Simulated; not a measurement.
Cost and result for the atomization energy of `O[SiH2]C[SiH](O)F` (13 atoms, 12 bonds).

Z-matrix (Å, degrees):
```
Si
C 1 1.872
O 1 1.642 2 111.0
H 1 1.497 2 107.3 3 121.9
H 1 1.481 2 112.2 3 -118.9
Si 2 1.849 1 112.5 3 -64.8
H 2 1.096 1 108.5 3 57.0
H 2 1.096 1 109.4 3 174.2
H 3 0.961 1 116.2 2 44.0
O 6 1.630 2 112.3 1 -68.7
F 6 1.613 2 105.5 1 50.6
H 6 1.475 2 116.2 1 168.7
H 10 0.959 6 118.5 2 42.2
```

Total charge 0; spin multiplicity 1. The structure was optimised at the PBE0-D4/def2-TZVP level. It is one conformer, not always the lowest. Program: an electronic-structure code. All runs use 2 threads of an AMD EPYC 7R13 on a shared host and a share of an NVIDIA H100 80 GB. Times are those of one run each, without the atoms' runs, and a repeat can differ threefold. Electronic energies, without spin–orbit coupling; frozen cores. CCSD(T)/CBS adds CCSD(T) − MP2 in def2-TZVPP to the MP2 limit, and its time is that of the two runs behind it. T1 = 0.011. B3LYP takes the VWN-RPA correlation (the form of Gaussian; ORCA's B3LYP/G).

CCSD(T)/CBS is a level of theory with its own doubt, some kJ/mol a heavy atom from the limit and from the frozen cores, so smaller differences don't rank the functionals.

```json
{"level": "PBE0-D4/def2-TZVPP", "functions": "306", "wall time": "1.7 s"}
{"level": "B3LYP-D4/def2-TZVPP (with forces)", "functions": "306", "wall time": "1.9 s"}
{"level": "PBE-D4/def2-TZVPP (with forces)", "functions": "306", "wall time": "1.9 s"}
{"level": "r2SCAN-D4/def2-TZVPP (with forces)", "functions": "306", "wall time": "2.3 s"}
{"level": "ωB97X-V/def2-TZVPP", "functions": "306", "wall time": "2.5 s"}
{"level": "B2PLYP/def2-TZVPP", "functions": "306", "wall time": "2.5 s"}
{"level": "ωB97M-V/def2-TZVPP (with forces)", "functions": "306", "wall time": "3.1 s"}
{"level": "CCSD(T)/def2-TZVPP", "functions": "306", "wall time": "4.1 s"}
{"level": "MP2/def2-QZVPP", "functions": "578", "wall time": "4.4 s"}
{"level": "CCSD(T)/CBS(def2)", "functions": "–", "wall time": "8.6 s"}
```

(1) What atomization energy does each give, and how far from CCSD(T)/CBS? (An estimate is asked.)

## Answers

(1) The program gave:
```
                             level  atomization (kJ/mol)  difference from CCSD(T)/CBS  per bond
                PBE0-D4/def2-TZVPP                4900.7                        -80.6      -6.7
 B3LYP-D4/def2-TZVPP (with forces)                4930.0                        -51.3      -4.3
   PBE-D4/def2-TZVPP (with forces)                4978.7                         -2.6      -0.2
r2SCAN-D4/def2-TZVPP (with forces)                4959.4                        -21.9      -1.8
                ωB97X-V/def2-TZVPP                4970.8                        -10.5      -0.9
                 B2PLYP/def2-TZVPP                4894.5                        -86.8      -7.2
  ωB97M-V/def2-TZVPP (with forces)                4970.4                        -10.9      -0.9
                CCSD(T)/def2-TZVPP                4838.1                       -143.2     -11.9
                    MP2/def2-QZVPP                5024.7                         43.4       3.6
                 CCSD(T)/CBS(def2)                4981.3                          0.0       0.0
```

In def2-TZVPP, CCSD(T) changes the Hartree–Fock value by +1185.9 kJ/mol (the triples alone add +64.5 kJ/mol) and MP2 changes it by +1286.2 kJ/mol; breaking electron pairs costs correlation energy, which Hartree–Fock lacks. The D4 term adds +49.2 kJ/mol with B3LYP and +26.0 kJ/mol with PBE0; it sums over pairs of atoms, weighted by their polarisabilities, and B3LYP, whose exchange is more repulsive, gets the larger term. From PBE to PBE0 (25 % exact exchange), in def2-TZVPP and without D4, the atomization energy moves by −73.4 kJ/mol: exact exchange takes away binding that semilocal exchange gives to molecules.
